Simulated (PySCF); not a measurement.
Intended: HLiO, charge +1, doublet, at a GFN2-xTB geometry (such geometries of metal compounds can be far from the true shape) (a state made from the parent by changing its charge; the spin is typed, not shown lowest), PySCF with PBE0/6-31G.

Input for PySCF:
```python
from pyscf import gto, scf, dft

mol = gto.Mole()
mol.atom = '''
    Li   -0.000000   -0.000000   -1.424971
    O     0.000000    0.000000    0.366639
    H     0.000000    0.000000    1.341799
'''
mol.basis = '6-31g'
mol.charge = 1
mol.spin = 1
mol.verbose = 4
mol.build()

mf = dft.UKS(mol)
mf.xc = '25*HF + 0.75*PBE, PBE'
mf.kernel()
```

It wrote (shortened):

```
PySCF version 2.14.0

[INPUT] verbose = 4
[INPUT] num. atoms = 3
[INPUT] num. electrons = 11
[INPUT] charge = 1
[INPUT] spin (= nelec alpha-beta = 2S) = 1
[INPUT] symmetry False subgroup None
[INPUT] Mole.unit = angstrom
[INPUT] Symbol           X                Y                Z      unit          X                Y                Z       unit  Magmom
[INPUT]  1 Li     0.000000000000   0.000000000000  -1.424971000000 AA    0.000000000000   0.000000000000  -2.692804925448 Bohr   0.0
[INPUT]  2 O      0.000000000000   0.000000000000   0.366639000000 AA    0.000000000000   0.000000000000   0.692847296584 Bohr   0.0
[INPUT]  3 H      0.000000000000   0.000000000000   1.341799000000 AA    0.000000000000   0.000000000000   2.535632624215 Bohr   0.0

nuclear repulsion = 12.0037771704704
number of shells = 12
number of NR pGTOs = 48
number of NR cGTOs = 20
basis = 6-31g
ecp = {}

******** <class 'pyscf.dft.uks.UKS'> ********
method = UKS
initial guess = minao
damping factor = 0
level_shift factor = 0
DIIS = <class 'pyscf.scf.diis.CDIIS'>
diis_start_cycle = 1
diis_space = 8
diis_damp = 0
SCF conv_tol = 1e-09
SCF conv_tol_grad = None
SCF max_cycles = 50
direct_scf = True
direct_scf_tol = 1e-13
number electrons alpha = 6  beta = 5
XC library pyscf.dft.libxc version 7.1.2
    S. Lehtola, C. Steigemann, M. J. T. Oliveira, and M. A. L. Marques,  SoftwareX 7, 1–5 (2018)
XC functionals = 25*HF + 0.75*PBE, PBE
    J. P. Perdew, K. Burke, and M. Ernzerhof,  Phys. Rev. Lett. 77, 3865 (1996)
    J. P. Perdew, K. Burke, and M. Ernzerhof,  Phys. Rev. Lett. 78, 1396 (1997)
    J. P. Perdew, K. Burke, and M. Ernzerhof,  Phys. Rev. Lett. 77, 3865 (1996)
    J. P. Perdew, K. Burke, and M. Ernzerhof,  Phys. Rev. Lett. 78, 1396 (1997)
radial grids:
    Treutler-Ahlrichs [JCP 102, 346 (1995); DOI:10.1063/1.469408] (M4) radial grids

becke partition: Becke, JCP 88, 2547 (1988); DOI:10.1063/1.454033
pruning grids: <function nwchem_prune>
grids dens level: 3
symmetrized grids: False
atomic radii adjust function: <function treutler_atomic_radii_adjust>
small_rho_cutoff = 0
Set gradient conv threshold to 3.16228e-05
tot grids = 37616
init E= -328.725042087471

cycle= 1 E= -370.275005526852  delta_E= -41.5  |g|=   17  |ddm|= 1.84
cycle= 2 E= -384.31436847916  delta_E=  -14  |g|= 9.58  |ddm|= 1.29
cycle= 3 E= -388.807312776947  delta_E= -4.49  |g|= 0.856  |ddm|= 1.58
cycle= 4 E= -388.830327806114  delta_E= -0.023  |g|= 0.322  |ddm|= 0.0938
cycle= 5 E= -388.83486640615  delta_E= -0.00454  |g|= 0.0614  |ddm|= 0.0634
cycle= 6 E= -388.835019709583  delta_E= -0.000153  |g|= 0.0111  |ddm|= 0.0142
cycle= 7 E= -388.835025083566  delta_E= -5.37e-06  |g|= 0.002  |ddm|= 0.00209
cycle= 8 E= -388.835025255367  delta_E= -1.72e-07  |g|= 0.000147  |ddm|= 0.000347
cycle= 9 E= -388.835025256309  delta_E= -9.42e-10  |g|= 2.45e-05  |ddm|= 3.24e-05
Extra cycle  E= -388.835025256332  delta_E= -2.26e-11  |g|= 1.19e-05  |ddm|= 2.1e-06
converged SCF energy = -388.835025256332  <S^2> = 0.75017954  2S+1 = 2.0001795
```

Question: What went wrong, and how is it mended?

Answer: Exact exchange was typed in per cent. The run ends without an error, but with the wrong result: -388.83503 Eh against -82.93771 Eh for the correct input (-305.90 Eh). Signs: functional in use 25*HF + 0.75*PBE, PBE in place of pbe0. Mend: '0.25*HF + 0.75*PBE, PBE'.
```diff
 mf = dft.UKS(mol)
-mf.xc = '25*HF + 0.75*PBE, PBE'
+mf.xc = 'pbe0'
 mf.kernel()
```
